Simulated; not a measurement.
All-electron atom: Np XXIX in [Kr] 4d10 4f14 5s2 5p3.

Method: Dirac Kohn-Sham, BLYP, spin-unpolarised, spherical densities, finite nucleus; open shells fill j = l - 1/2 first; Fermi nuclear charge, rms radius 5.7436 fm; computed with a radial shooting solver on a logarithmic mesh with Libxc functionals.

Energy parts (hartree):
total: -28533.5978
kinetic: 35168.9054
electron-nucleus: -71975.1727
Hartree: 8732.6087
exchange-correlation: -459.9392

Orbitals (lengths in bohr, moments of r in powers of bohr; <r^-3> diverges for s and p1/2):
| orbital | occ. | eigenvalue (hartree) | <r^-3> | small-component weight |
|---|---|---|---|---|
| 1s1/2 | 2 | -4392.222 | - | 1.30e-01 |
| 2s1/2 | 2 | -846.6160 | - | 3.08e-02 |
| 2p1/2 | 2 | -818.6590 | - | 3.10e-02 |
| 2p3/2 | 4 | -670.1276 | 36780 | 2.61e-02 |
| 3s1/2 | 2 | -234.8509 | - | 1.06e-02 |
| 3p1/2 | 2 | -221.9471 | - | 1.06e-02 |
| 3p3/2 | 4 | -187.5388 | 9192 | 9.16e-03 |
| 3d3/2 | 4 | -166.8841 | 1640 | 9.05e-03 |
| 3d5/2 | 6 | -159.9271 | 1254 | 8.69e-03 |
| 4s1/2 | 2 | -79.84423 | - | 3.92e-03 |
| 4p1/2 | 2 | -73.95724 | - | 3.83e-03 |
| 4p3/2 | 4 | -64.78647 | 2487 | 3.28e-03 |
| 4d3/2 | 4 | -55.34327 | 420.0 | 3.08e-03 |
| 4d5/2 | 6 | -53.63849 | 313.1 | 2.95e-03 |
| 4f5/2 | 6 | -41.23414 | 79.27 | 2.63e-03 |
| 4f7/2 | 8 | -40.77334 | 74.21 | 2.58e-03 |
| 5s1/2 | 2 | -36.39166 | - | 1.50e-03 |
| 5p1/2 | 2 | -33.90074 | - | 1.43e-03 |
| 5p3/2 | 1 | -31.12358 | 777.6 | 1.28e-03 |

The highest occupied level is 5p3/2 at -846.92 eV. For comparison, the ionisation energy in NIST's Atomic Spectra Database is 880 eV (theoretical). In exact Kohn-Sham theory the highest level is minus the ionisation energy; the functional's error, spin-orbit coupling or QED terms that a run lacks, the filling of open shells and the uncertainty of a tabulated value can all part the two. The electron density at the nucleus is 6.759e+06 e/bohr^3. The density falls to 0.001 e/bohr^3 at r = 1.43 bohr. Summed over all electrons, <r^2> = 6.869 bohr^2, which gives a Langevin (diamagnetic) susceptibility term of -5.44 x 10^-6 cm^3/mol.

Beside tabulated values, note that spin-unpolarised runs miss the spin-polarisation part of the exchange energy of open shells.

Run time: the run behind this needed 0.15 s on one thread (processor not recorded).
